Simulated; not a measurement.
`OC(Cl)I` and `OC([SiH3])Cl` differ in one atom or group.

PBE0-D4/def2-TZVP geometries, multiplicity 1. Each molecule was computed in one conformer, which needn't be the lowest.

Elements past krypton have def2 core potentials.

| property | `OC(Cl)I` |
| --- | --- |
| HOMO–LUMO gap (B3LYP/def2-TZVPP) / eV | 5.45 |
| LUMO energy (PBE0/def2-TZVPP) / eV | -1.62 |
| HOMO–LUMO gap (PBE/def2-TZVPP) / eV | 3.87 |
| HOMO energy (PBE0/def2-TZVPP) / eV | -7.57 |
| ideal-gas entropy at 298 K and 1 bar (rigid rotor, harmonic PBE0-D4/def2-TZVP) / J/(mol·K) | 318 |
| HOMO energy (ωB97M-V/def2-TZVPP) / eV | -9.75 |

(1) What does the change do to each property? (Best estimate.)

Answers

(1) The calculation gave: 
```json
{"property": "HOMO–LUMO gap (B3LYP/def2-TZVPP) / eV", "`OC([SiH3])Cl`": "7.68", "shift": "2.23"}
{"property": "LUMO energy (PBE0/def2-TZVPP) / eV", "`OC([SiH3])Cl`": "0.05", "shift": "1.67"}
{"property": "HOMO–LUMO gap (PBE/def2-TZVPP) / eV", "`OC([SiH3])Cl`": "5.84", "shift": "1.97"}
{"property": "HOMO energy (PBE0/def2-TZVPP) / eV", "`OC([SiH3])Cl`": "-8.13", "shift": "-0.56"}
{"property": "ideal-gas entropy at 298 K and 1 bar (rigid rotor, harmonic PBE0-D4/def2-TZVP) / J/(mol·K)", "`OC([SiH3])Cl`": "322", "shift": "4"}
{"property": "HOMO energy (ωB97M-V/def2-TZVPP) / eV", "`OC([SiH3])Cl`": "-10.40", "shift": "-0.65"}
```

With PBE0 the HOMO falls by 0.56 eV and the LUMO rises by 1.67 eV, so the gap widens by about 2.23 eV. PBE moves the HOMO by -0.38 eV and ωB97M-V by -0.65 eV. The zero-point energy changes by 64.7 kJ/mol with +9 modes.

B3LYP here is the variant with VWN-RPA as its local correlation; programs differ in this.

Spin–orbit coupling is left out; it splits and shifts lone-pair levels of the heavy atoms by tenths of an eV.

Positive LUMOs are unbound, so they and the gaps depend on the basis.

Wall-clock times of runs on species here (6 to 9 atoms): PBE0-D4/def2-TZVPP single point (2 runs), 3.7 s each; B97M-V/def2-TZVPP single point (2 runs), 12 s each; wB97M-V/def2-TZVPP single point (2 runs), 15 s each; PBE0-D4/def2-TZVP relaxation (2 runs), 26 to 36 s each; PBE0-D4/def2-TZVP vibrational analysis (2 runs), 2 to 2.4 min each. They ran on 2 threads of Arm Neoverse V1 or Arm Neoverse V2. The hosts were shared, so the times are rough. The program was a development build.
